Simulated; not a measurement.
Reactions of FH5OSSi2 (`O[SiH2][SiH](F)S`).

Gas-phase electronic energies from the program, PBE0-D4/def2-TZVP geometries. CCSD(T)/CBS adds triple-zeta CCSD(T) − MP2 to the extrapolated MP2 energy (def2 sets, frozen cores). This one scheme is used for every species. DFT in def2-TZVPP. Elements past krypton have def2 core potentials. For Br, Cd, Ge, Sn, W outer-core shells are correlated without core-valence functions, which leaves a few kJ/mol of doubt a bond. Scalar relativity is left out up to krypton. One conformer a species, not always the lowest.

| reaction | CCSD(T)/CBS(def2) (kJ/mol) |
| --- | --- |
| `O[SiH2][SiH](F)S` + `O[SiH](S)S` → `F[SiH](S)S` + `O[SiH2][SiH](O)S` | -1 |
| `O[SiH2][SiH](F)S` + `[SiH3][O][Cd][Cl]` → `O[SiH2][SiH](S)Cl` + `[F][Cd][O][SiH3]` | 119 |
| `O[SiH2][SiH](F)S` + `CSS` → `C[SiH](F)S` + `O[SiH2]SS` | ? |
| `O[SiH2][SiH](F)S` + `OC[CH2][SnH3]` → `OC[SiH](F)S` + `O[SiH2][CH2][SnH3]` | ? |
| `O[SiH2][SiH](F)S` + `CC(N)=S` → `CC(=S)[SiH2]O` + `N[SiH](F)S` | -82 |
| `O[SiH2][SiH](F)S` + `[OH][AlH][SiH3]` → `O[SiH2][AlH][SiH3]` + `O[SiH](F)S` | ? |
| `O[SiH2][SiH](F)S` + `COCN` → `N[SiH](F)S` + `COC[SiH2]O` | -116 |
| `O[SiH2][SiH](F)S` + `N=CBr` → `F[SiH]([SiH3])S` + `N=C(O)Br` | 119 |
| `O[SiH2][SiH](F)S` + `[CH3][GeH2][CH3]` → `C[SiH](F)[SiH2]O` + `[CH3][GeH2][SH]` | 3 |
| `O[SiH2][SiH](F)S` + `[O]=[W](=[O])([F])[Cl]` → `F[SiH2][SiH](F)S` + `[O]=[W](=[O])([OH])[Cl]` | -27 |

**Question.** Fill in the missing values. (Estimate.)

**Answer.** The calculation gave: `O[SiH2][SiH](F)S` + `CSS` → `C[SiH](F)S` + `O[SiH2]SS`: -133.9 kJ/mol; `O[SiH2][SiH](F)S` + `OC[CH2][SnH3]` → `OC[SiH](F)S` + `O[SiH2][CH2][SnH3]`: -55.0 kJ/mol; `O[SiH2][SiH](F)S` + `[OH][AlH][SiH3]` → `O[SiH2][AlH][SiH3]` + `O[SiH](F)S`: +24.2 kJ/mol.

Largest T1 diagnostic: 0.022, for `[O]=[W](=[O])([OH])[Cl]`.

Wall times of runs on species here (5 to 13 atoms): PBE0-D4/def2-TZVPP single point (30 runs), 1.6 to 9.1 s each on 2 to 4 threads; PBE0-D4/def2-TZVP relaxation (30 runs), 13 s to 1.9 min each on 2 to 4 threads; CCSD(T)/def2-TZVPP single point (30 runs), 5.5 s to 7.3 min each on 2 to 4 threads, plus one NVIDIA H100 GPU for 3 of the runs; PBE0-D4/def2-TZVP vibrational analysis (22 runs), 33 s to 11 min each on 2 to 4 threads. They ran on various AMD EPYC, Arm Neoverse and Intel Xeon processors (where recorded). Some hosts and some GPUs were shared with other jobs. The program was a development build.
